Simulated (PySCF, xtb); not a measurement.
B(Cl)3(NH3) (BCl3H3N), SMILES B(Cl)(Cl)Cl.N (of its parts, which are bonded in the computed structure), neutral, multiplicity 1.

Geometry: PBE0-D3(BJ)/def2-SVP. The structure was generated by enumeration; whether it is a known compound was not checked.

These are PySCF 2.14.0 with C-PCM-PBE0/def2-SVP values and carry that method's errors.

The values are the electrostatic part of the solvation free energy, E(continuum) − E(gas) at the gas-phase geometry, in a cavity of scaled van der Waals radii (PySCF's table); cavitation and dispersion terms are not included. In vacuum the orbital gap is 8.01 eV. The dipole moment in vacuum is 6.50 D.

Computed values in water (ε = 78.36), chloroform (ε = 4.71), 2-propanol (ε = 19.26):
```csv
solvent,ε,ΔG(elec) (kcal/mol),dipole (D),gap (eV)
water,78.36,-17.2,7.99,9.84
chloroform,4.71,-13.3,7.65,9.43
2-propanol,19.26,-16.4,7.92,9.75
```

For comparison, GFN2-xTB/ALPB(water) (xtb, at the GFN2-xTB geometry, all terms of that model) gives -20.1 kcal/mol.
